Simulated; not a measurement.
Values are calculated unless marked as measured or tabulated.
Ionisation ladder of actinium, from Ac to Ac21+. Each ion is in the ground configuration listed by NIST, and IE = E(next ion) - E(this ion). Level of theory: scalar-relativistic Kohn-Sham, exchange-only LDA, spin-polarised, spherical densities, point nucleus; open shells are filled with parallel spins first (spin-orbit coupling, left out, can overturn this in heavy ions) (a radial shooting solver on a logarithmic mesh with Libxc functionals).

species,configuration,E (hartree),"IE, Delta-SCF (eV)","IE, NIST (eV)",kind,error (eV)
Ac,[Rn] 6d1 7s2,-25681.4377,4.413,5.380,exp.,-0.968
Ac+,[Rn] 7s2,-25681.2755,10.891,11.75,semi-emp.,-0.859
Ac2+,[Rn] 7s1,-25680.8753,17.165,17.44,semi-emp.,-0.271
Ac3+,[Rn],-25680.2445,45.303,45,semi-emp.,+0.503
Ac4+,[Hg] 6p5,-25678.5796,56.251,55,theory,+1.251
Ac5+,[Hg] 6p4,-25676.5124,67.373,67,theory,+0.373
Ac6+,[Hg] 6p3,-25674.0365,82.610,79,theory,+3.610
Ac7+,[Hg] 6p2,-25671.0006,94.945,99,theory,-3.955
Ac8+,[Hg] 6p1,-25667.5115,107.37,114,theory,-6.5
Ac9+,[Hg],-25663.5656,146.71,144,theory,+2.8
Ac10+,[Xe] 4f14 5d10 6s1,-25658.1742,163.05,161,theory,+2.0
Ac11+,[Xe] 4f14 5d10,-25652.1821,234.36,233,theory,+1.4
Ac12+,[Xe] 4f14 5d9,-25643.5697,257.54,255,theory,+2.5
Ac13+,[Xe] 4f14 5d8,-25634.1053,281.13,279,theory,+2.1
Ac14+,[Xe] 4f14 5d7,-25623.7739,305.08,305,theory,+0.1
Ac15+,[Xe] 4f14 5d6,-25612.5622,329.32,330,theory,-0.7
Ac16+,[Xe] 4f14 5d5,-25600.4599,361.21,355,theory,+6.2
Ac17+,[Xe] 4f14 5d4,-25587.1856,386.93,390,theory,-3.1
Ac18+,[Xe] 4f14 5d3,-25572.9662,412.99,416,theory,-3.0
Ac19+,[Xe] 4f14 5d2,-25557.7891,439.36,444,theory,-4.6
Ac20+,[Xe] 4f14 5d1,-25541.6430,465.96,470,theory,-4.0
Ac21+,[Xe] 4f14,-25524.5193,603.91,610,theory,-6.1

Reference values: NIST Atomic Spectra Database (exp. = measured, semi-emp. = semi-empirical, theory = theoretical value adopted there). Errors are taken from the NIST values before rounding. The ionisation energy per charge of the ion left behind rises most, in proportion, at Ac3+ ([Rn]), from 5.722 to 11.326 eV. Against the entries that are not theoretical the mean signed error is -6.4 % and the largest -18.0 %. Open shells are spherical and high-spin; term and fine-structure splittings are not resolved. Spin-orbit splitting is averaged out at the scalar-relativistic level.

Time and hardware: 23 timed runs behind this took 0.28 to 0.38 s of wall time each (median 0.32 s), on one thread (processor not recorded).
